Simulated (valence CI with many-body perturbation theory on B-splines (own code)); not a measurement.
# Which ion has this spectrum?

A relativistic CI+MBPT calculation for an atom or ion with 73 electrons gives these levels (cm⁻¹):

```tsv
J	Parity	E	g
5/2	even	0	1.27
5/2	even	141435	1.34
7/2	even	166917	1.17
3/2	even	170114	1.15
11/2	even	173333	1.10
9/2	even	182364	1.14
5/2	even	189281	1.13
1/2	even	196523	1.76
7/2	even	198599	1.07
3/2	even	235024	0.80
5/2	even	306484	1.33
7/2	even	325512	1.22
11/2	even	329810	1.10
9/2	even	332497	1.15
```

The energies are calculated, and their last digits are not significant.

(1) Which is it?
A. Fm27+
B. No29+
C. Md28+
D. Lr30+

## Answers

(1) B. No29+, ground level (5d3/2^4 5d5/2) J=5/2.

Cost: the calculation behind this took 16 min (wall time) on one thread of Intel Xeon at 2.3 GHz. The host was shared, so the time is rough.
